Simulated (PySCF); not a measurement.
Compound: C4H2F5N.
Numbering: `[F:1][C:2]([F:3])([F:4])[C:5]([F:6])([F:7])[C:8]1=[N:9][CH2:10]1` (hydrogens: H11, H12 on C10)

Cartesian coordinates in Å at the PBE0-D3(BJ)/def2-SVP level; atoms count from 1:
```xyz
12
C4H2F5N angstrom
F      2.8271   -0.6151   -0.1292
C      1.7710    0.1628    0.0495
F      1.8162    1.1581   -0.8236
F      1.8013    0.6559    1.2779
C      0.4763   -0.6497   -0.1545
F      0.4843   -1.6764    0.7110
F      0.4825   -1.1410   -1.4028
C     -0.7631    0.1534    0.0511
N     -1.1226    1.2952    0.4072
C     -2.1999    0.2848    0.0403
H     -2.7993   -0.1130    0.8671
H     -2.7329    0.4579   -0.9018
```

Computed, not measured: TDDFT PBE0/def2-SVPD, vertical, gas phase, core orbitals frozen in the response in PySCF.

**Question.** What does the calculation give for the low-lying excited states?

**Answer.** 

| state | λ (nm) | E (eV) | f | main configurations (H = HOMO, L = LUMO) |
| --- | --- | --- | --- | --- |
| S1 | 242.7 | 5.11 | 0.0001 | H→L (99%) |
| S2 | 182.8 | 6.78 | 0.049 | H-1→L (93%) |
| S3 | 165.2 | 7.50 | 0.0005 | H-2→L (77%), H-3→L (21%) |
| S4 | 150.2 | 8.25 | 0.083 | H→L+1 (93%) |
| S5 | 149.4 | 8.30 | 0.0013 | H-3→L (75%), H-2→L (22%) |
| S6 | 143.2 | 8.66 | 0.0057 | H-1→L+1 (90%) |

The lowest singlet lies at 5.11 eV (243 nm, ultraviolet) and is dark (f under 0.0005); its leading configuration is HOMO→LUMO (99%). The most intense listed level is S4 at 8.25 eV (150 nm, f = 0.083), 3.15 eV above S1. Löwdin shares by element: HOMO carbon 50% or more, nitrogen 42%; LUMO carbon 42% or more, nitrogen 39%, fluorine 6% or more. Weighted by f, the mean energy of these states is 7.75 eV. Orbital energies (eV): HOMO-3 -11.77, HOMO-2 -11.17, HOMO-1 -9.49, HOMO -8.86, LUMO -1.73, LUMO+1 0.49, LUMO+2 1.17. The listed states span 3.55 eV, and the widest gap between neighbours is 1.68 eV (S1 to S2). No computed singlet lies in the visible range (380 to 750 nm); the lowest, at 243 nm, stands 1.85 eV above its violet end (3.26 eV). Only the lowest 6 singlets were computed, as vertical energies without vibronic structure.

One conformer stands for the species.

The TDDFT PBE0/def2-SVPD run behind this (12 atoms in its input) needed 94 s of wall time on one thread of Arm Neoverse N1, with a peak memory of 0.96 GiB. The host was shared, so the time is rough.
